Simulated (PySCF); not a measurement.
**NMR parameters of ZnMe2(bpy)**

ZnMe2(bpy), C12H14N2Zn, point group C1.

Cartesian coordinates in Å; atom numbers follow the order of the lines, from 1:
```xyz
29

Zn    1.6255   -0.0050    1.1188
C     0.9760   -0.0580    3.0090
H    -0.1219    0.0488    3.0700
H     1.4118    0.7440    3.6306
H     1.2318   -1.0082    3.5114
C     3.1900    0.0556   -0.1241
H     2.8797   -0.0143   -1.1818
H     3.9115   -0.7609    0.0551
H     3.7604    0.9962   -0.0204
N     0.1368    1.3202    0.0839
C     0.2267    2.6441    0.1291
C    -0.6814    3.4808   -0.5132
C    -1.7211    2.8931   -1.2299
C    -1.8119    1.5068   -1.2773
C    -0.8556    0.7400   -0.6006
C    -0.8662   -0.7442   -0.5890
C    -1.8517   -1.5067   -1.2273
C    -1.7804   -2.8933   -1.1594
C    -0.7324   -3.4863   -0.4596
C     0.2036   -2.6533    0.1467
N     0.1344   -1.3291    0.0795
H     1.0639    3.0508    0.7053
H    -0.5727    4.5648   -0.4511
H    -2.4572    3.5094   -1.7509
H    -2.6179    1.0323   -1.8368
H    -2.6681   -1.0289   -1.7689
H    -2.5399   -3.5063   -1.6497
H    -0.6395   -4.5707   -0.3812
H     1.0461   -3.0639    0.7123
```

GIAO calculations in PySCF 2.14.0 with density-fitted response routines on the PBE0-D3(BJ)/def2-SVP structure: isolated species, non-relativistic, equivalent atoms averaged; basis pcSseg-1 (pcSseg-2 on Zn).

Q: Give the isotropic shieldings (ppm) with B3LYP, PBE, PBE0.

A: 
| atoms | environment | B3LYP | PBE | PBE0 |
| --- | --- | --- | --- | --- |
| Zn1 | Zn bonded to 2 C, 2 N | 1427 | 1370 | 1443 |
| N10/N21 | nitrogen bonded to 2 C, Zn | -81.9 | -74.7 | -73.0 |
| C15/C16 | carbon bonded to 2 C, N | 23.3 | 28.7 | 29.6 |
| C11/C20 | carbon bonded to C, N, H | 23.8 | 28.0 | 29.3 |
| C13/C18 | carbon bonded to 2 C, H | 36.4 | 41.7 | 41.7 |
| C12/C19 | carbon bonded to 2 C, H | 49.8 | 53.9 | 55.3 |
| C14/C17 | carbon bonded to 2 C, H | 53.9 | 56.6 | 59.4 |
| C2/C6 | carbon bonded to Zn, 3 H | 194.0 | 191.2 | 199.7 |
| H22/H29 | hydrogen on a carbon bonded to C, N | 22.52 | 22.31 | 22.29 |
| H25/H26 | hydrogen on a carbon bonded to 2 C | 23.29 | 23.07 | 23.03 |
| H24/H27 | hydrogen on a carbon bonded to 2 C | 23.56 | 23.45 | 23.28 |
| H23/H28 | hydrogen on a carbon bonded to 2 C | 24.14 | 24.04 | 23.87 |
| H3/H4/H5/H7/H8/H9 | hydrogen on a carbon bonded to Zn | 32.38 | 31.97 | 32.30 |
| HOMO–LUMO gap (eV) | – | 2.75 | 1.39 | 3.12 |

Q: And the chemical shifts, against references computed in the same way?

A: 
| atoms | nucleus, reference | B3LYP | PBE | PBE0 |
| --- | --- | --- | --- | --- |
| N10/N21 | ¹⁵N, NH3 | 345.4 | 339.8 | 338.6 |
| C15/C16 | ¹³C, TMS | 155.9 | 151.3 | 154.8 |
| C11/C20 | ¹³C, TMS | 155.5 | 152.0 | 155.1 |
| C13/C18 | ¹³C, TMS | 142.8 | 138.3 | 142.7 |
| C12/C19 | ¹³C, TMS | 129.4 | 126.2 | 129.1 |
| C14/C17 | ¹³C, TMS | 125.4 | 123.5 | 125.0 |
| C2/C6 | ¹³C, TMS | -14.8 | -11.1 | -15.3 |
| H22/H29 | ¹H, TMS | 8.86 | 8.89 | 8.98 |
| H25/H26 | ¹H, TMS | 8.09 | 8.13 | 8.24 |
| H24/H27 | ¹H, TMS | 7.83 | 7.75 | 7.98 |
| H23/H28 | ¹H, TMS | 7.25 | 7.16 | 7.40 |
| H3/H4/H5/H7/H8/H9 | ¹H, TMS | -1.00 | -0.78 | -1.04 |

Q: Which part of the shielding of Zn1 depends on the functional?

A: Diamagnetic: B3LYP 2527, PBE 2528, PBE0 2528 ppm; paramagnetic: B3LYP -1101, PBE -1158, PBE0 -1085 ppm. The diamagnetic part, set mainly by inner electrons, hardly moves; the paramagnetic part goes with low-lying magnetically allowed excitations and carries the spread.

Experimental scales use liquid or dissolved standards, which lie at an offset from isolated NH3 (liquid NH3: subtract about 20 ppm). Unscaled 15N shifts of sp2 nitrogen often come out too high even then, by a few to some tens of ppm.

Wall-clock times with 29 atoms in the input: B3LYP/pcSseg-1 Zn:pcSseg-2 NMR shielding, 74 s; PBE/pcSseg-1 Zn:pcSseg-2 NMR shielding, 85 s; PBE0/pcSseg-1 Zn:pcSseg-2 NMR shielding, 1.8 min. They ran on 2 threads of Intel Xeon 6975P-C. Each time covers all that its run computed. The hosts were shared, so the times are rough.
